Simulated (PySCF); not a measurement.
## Frontier levels across methods

Compound: C₄H₃FSSi.
Structure used (PBE0-D3(BJ)/def2-SVP), in Å, numbered top down from 1:
```xyz
10
C4H3FSSi angstrom
C      1.4535    1.7316    0.8396
C      1.1540    0.6765    0.3137
Si     0.6547   -0.9032   -0.4487
F      1.3780   -1.0352   -1.8986
C     -1.1819   -0.9200   -0.6547
C     -1.8868    0.1757   -0.4863
S     -2.6671    1.5002   -0.2606
H      1.7222    2.6641    1.3046
H      1.1134   -2.0677    0.3475
H     -1.6953   -1.8491   -0.9316
```

Basis pcSseg-1 throughout (PySCF), one geometry. Geometry: PBE0-D3(BJ)/def2-SVP, one conformer, isolated molecule.

Q: How do the orbital energies, the gap and the dipole change with the method?

A: 
```csv
method,kind,HOMO (eV),LUMO (eV),gap (eV),μ (D),SCF cycles
BLYP,GGA,-5.80,-3.04,2.75,1.56,17
B97-D,GGA,-5.95,-3.14,2.81,1.56,18
OPBE,GGA,-6.01,-3.18,2.83,1.53,18
B3LYP,global hybrid,-6.82,-2.53,4.29,1.65,15
PBE0,global hybrid,-7.07,-2.37,4.70,1.67,14
BHandHLYP,global hybrid,-7.95,-1.29,6.65,1.74,14
wB97X-D,range-separated hybrid,-8.83,-0.63,8.20,1.66,16
LC-wPBE,range-separated hybrid,-9.54,-0.16,9.38,1.62,17
```

The HOMO spans 3.74 eV, from BLYP down to LC-wPBE, and the gap runs from 2.75 eV (BLYP) to 9.38 eV (LC-wPBE). Over the methods BLYP (0 %), B97-D (0 %), OPBE (0 %), B3LYP (20 %), PBE0 (25 %), BHandHLYP (50 %), a straight line through the gap against the share of exact exchange rises by 0.77 eV for each 10 % (correlation coefficient 1.000). The dipole ranges from 1.53 D (OPBE) to 1.74 D (BHandHLYP). This basis has no diffuse functions.

Timing: 8 timed runs behind this (inputs of 10 atoms) needed 13 to 26 s of wall time each (median 19 s), on one thread of Arm Neoverse V1. For example: PBE0/pcSseg-1 NMR shielding, 13 s; BHandHLYP/pcSseg-1 NMR shielding, 13 s; wB97X-D/pcSseg-1 NMR shielding, 18 s; BLYP/pcSseg-1 NMR shielding, 19 s; B97-D/pcSseg-1 NMR shielding, 20 s; LC-wPBE/pcSseg-1 NMR shielding, 26 s. Each time covers all that its run computed. The hosts were shared with other jobs.
